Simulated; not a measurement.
The numbers below are computed, except where a source is named.
All-electron atom: Ra III in [Rn].

Code: a radial shooting solver on a logarithmic mesh with Libxc functionals. Model: Dirac Kohn-Sham, PBE, spin-unpolarised, spherical densities, finite nucleus; Fermi nuclear charge, rms radius 5.7211 fm.

Energy parts (eV):
part                       energy
total                  -681322.77
kinetic                 815228.94
electron-nucleus      -1740629.77
Hartree                 256084.74
exchange-correlation    -12006.67

Orbitals (lengths in bohr, moments of r in powers of bohr; <r^-3> diverges for s and p1/2):
| orbital | occ. | eigenvalue (eV) | <1/r> | <r^2> | <r^-3> | <r> |
|---|---|---|---|---|---|---|
| 1s1/2 | 2 | -103912.5 | 113.4 | 0.0002965 | - | 0.01457 |
| 2s1/2 | 2 | -19088.83 | 28.42 | 0.004399 | - | 0.06046 |
| 2p1/2 | 2 | -18393.97 | 28.39 | 0.003056 | - | 0.04921 |
| 2p3/2 | 4 | -15319.02 | 21.65 | 0.004227 | 30080 | 0.05890 |
| 3s1/2 | 2 | -4743.483 | 10.38 | 0.02844 | - | 0.1572 |
| 3p1/2 | 2 | -4424.926 | 10.30 | 0.02565 | - | 0.1480 |
| 3p3/2 | 4 | -3725.004 | 8.523 | 0.03185 | 7319 | 0.1655 |
| 3d3/2 | 4 | -3207.119 | 8.426 | 0.02405 | 1296 | 0.1431 |
| 3d5/2 | 6 | -3061.953 | 8.052 | 0.02571 | 1022 | 0.1484 |
| 4s1/2 | 2 | -1172.738 | 4.438 | 0.1335 | - | 0.3438 |
| 4p1/2 | 2 | -1030.654 | 4.331 | 0.1340 | - | 0.3430 |
| 4p3/2 | 4 | -852.4810 | 3.719 | 0.1628 | 1879 | 0.3786 |
| 4d3/2 | 4 | -622.4342 | 3.533 | 0.1647 | 308.2 | 0.3779 |
| 4d5/2 | 6 | -589.3308 | 3.402 | 0.1741 | 237.0 | 0.3888 |
| 4f5/2 | 6 | -288.2405 | 3.112 | 0.1749 | 56.30 | 0.3850 |
| 4f7/2 | 8 | -280.0100 | 3.062 | 0.1799 | 52.97 | 0.3906 |
| 5s1/2 | 2 | -253.4234 | 1.926 | 0.6003 | - | 0.7326 |
| 5p1/2 | 2 | -200.5162 | 1.813 | 0.6630 | - | 0.7681 |
| 5p3/2 | 4 | -161.4449 | 1.589 | 0.8102 | 409.4 | 0.8493 |
| 5d3/2 | 4 | -84.4669 | 1.352 | 1.092 | 52.68 | 0.9788 |
| 5d5/2 | 6 | -78.9158 | 1.304 | 1.162 | 39.88 | 1.010 |
| 6s1/2 | 2 | -46.9357 | 0.7860 | 3.130 | - | 1.673 |
| 6p1/2 | 2 | -32.8662 | 0.6853 | 4.044 | - | 1.897 |
| 6p3/2 | 4 | -27.0965 | 0.5997 | 5.104 | 58.72 | 2.132 |

The highest occupied level is 6p3/2 at -27.097 eV. Summed over all electrons, <r^2> = 57.77 bohr^2, which gives a Langevin (diamagnetic) susceptibility term of -45.8 x 10^-6 cm^3/mol.

Run time: the calculation behind this took 0.17 s on one thread (processor not recorded).
